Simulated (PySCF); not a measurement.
A homologous series of growing length: n-germane methyl/methyl. Isolated molecules, 0 K electronic values unless said otherwise. One relaxed conformer stands for each flexible species; it need not be the lowest. Strings in code marks are SMILES.

Method: PBE-D3(BJ)/def2-TZVP // PBE0-D3(BJ)/def2-SVP run with PySCF. Delta-SCF ions had no search for a lower state. 

```csv
n,species,vertical ionisation energy (Delta-SCF) (eV)
2,`[CH3][GeH2][GeH2][CH3]` (C–Ge–Ge–C torsion 179°),9.23
3,"`[CH3][GeH2][GeH2][GeH2][CH3]` (C–Ge–Ge–Ge torsion 180°, Ge–Ge–Ge–C torsion 180°)",8.77
4,`[CH3][GeH2][GeH2][GeH2][GeH2][CH3]`,8.36
5,`[GeH2]([CH3])[GeH2][GeH2][GeH2][GeH2][CH3]`,8.07
6,`[GeH2]([GeH2][CH3])[GeH2][GeH2][GeH2][GeH2][CH3]`,7.84
```

Problem. Fit the vertical ionisation energy (Delta-SCF) to a + b/n by least squares and give the limit that this fit implies for the infinite chain.

Solution. a = 7.26 eV and b = 4.10 eV, with a largest residual of 0.14 eV. The limit a is only a rough extrapolation and probably too high: at the long end the computed values still fall faster than the fit, so a + b/n doesn't describe the series well.
